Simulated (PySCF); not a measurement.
# Broadened absorption spectrum of Al(OCMe2)F3

Compound: Al(OCMe2)F3, C3H6AlF3O.
Z-matrix (Å and degrees, PBE0-D3(BJ)/def2-SVP geometry), rows numbered from 1:
```
Al
O   1  1.9115
C   2  1.2374  1  125.70
C   3  1.4843  2  118.91  1  -179.84
C   3  1.4842  2  120.93  1     0.11
H   4  1.1017  3  109.38  2   123.91
H   4  1.1025  3  108.97  2  -120.30
H   4  1.0959  3  111.05  2     1.49
H   5  1.1037  3  107.83  2    55.87
H   5  1.1040  3  107.56  2   -57.03
H   5  1.0954  3  113.22  2   179.56
F   1  1.6756  2   99.39  3    57.24
F   1  1.6757  2   99.52  3   -58.02
F   1  1.6582  2  104.98  3   179.28
```

Level of theory: PySCF 2.14.0, density-fitted response routines, TDDFT B3LYP/def2-SVPD, vertical, gas phase, core orbitals frozen in the response.

Broadening: Gaussians 0.25 eV wide at half height, area fixed by f = 4.319×10⁻⁹ ∫ε dν̃. The width is an assumption, not a result. The curve ends short of the highest state used, and states not computed would add to its high-energy end.

(λ (nm), ε (L mol⁻¹ cm⁻¹)): (150.6, 9475), (153.2, 1542), (155.7, 540), (158.3, 3298), (160.9, 5453), (163.4, 2498), (166.0, 340), (168.6, 30), (171.2, 117), (173.7, 410), (176.3, 763), (178.9, 1064), (181.4, 2178), (184.0, 3496), (186.6, 2721), (189.2, 1048), (191.7, 318), (194.3, 206), (196.9, 160), (199.4, 78), (202.0, 21), (204.6, 4), (207.2, 0), (209.7, 0), (212.3, 0), (214.9, 0), (217.4, 0), (220.0, 0), (222.6, 0), (225.2, 0), (227.7, 0), (230.3, 0), (232.9, 0), (235.4, 1), (238.0, 2), (240.6, 2), (243.2, 2), (245.7, 2), (248.3, 1), (250.9, 1), (253.4, 0), (256.0, 0), (258.6, 0), (261.2, 0)

Task: Locate the maxima and give the states behind the curve.

Result: 184 nm (6.72 eV), ε about 3500, made up of S3 (85%) and S4 (14%); 161 nm (7.72 eV), ε about 5500, made up of S9 (94%) (ε in L mol⁻¹ cm⁻¹; maxima over ε = 5, shares over 10%). At its high-energy end, 8.23 eV, the curve is still rising (ε about 9300, from S11 and S12). The states used: S1 5.12 eV (f 0.0000); S2 6.36 eV (f 0.0018); S3 6.72 eV (f 0.028); S4 6.73 eV (f 0.0047); S5 6.95 eV (f 0.0004); S6 7.00 eV (f 0.0057); S7 7.12 eV (f 0.0012); S8 7.67 eV (f 0.0033); S9 7.73 eV (f 0.048); S10 7.94 eV (f 0.0004); S11 8.30 eV (f 0.079); S12 8.35 eV (f 0.044); S13 8.42 eV (f 0.0010); S14 8.66 eV (f 0.221); S15 8.83 eV (f 0.0004).

Task: Does any computed singlet lie in the visible range?

Result: No computed singlet lies in the visible range (380 to 750 nm); the lowest, at 242 nm, stands 1.86 eV above its violet end (3.26 eV).

Task: What would ε be at 7.72 eV, the highest of these maxima, with half the width (0.125 eV)?

Result: About 10800 L mol⁻¹ cm⁻¹ against 5520, a factor of about 1.95; a lone state at its own centre would give exactly 2.

Task: On this curve, what absorbance would a 10⁻⁵ mol/L sample give at 193 nm over a 1 cm path?

Result: 193 nm is 6.424 eV, where ε is about 230 L mol⁻¹ cm⁻¹, so A = ε c l ≈ 0.0023 (Beer–Lambert, with the gas-phase spectrum and the assumed width).

The vertical ionisation energy (ΔSCF) is 11.92 eV, 3.09 eV above S15.

One conformer stands for the species.

The TDDFT B3LYP/def2-SVPD run behind this (14 atoms in its input) needed 6 min of wall time on one thread of Arm Neoverse V1, with a peak memory of 1.1 GiB. The host was shared with other jobs.
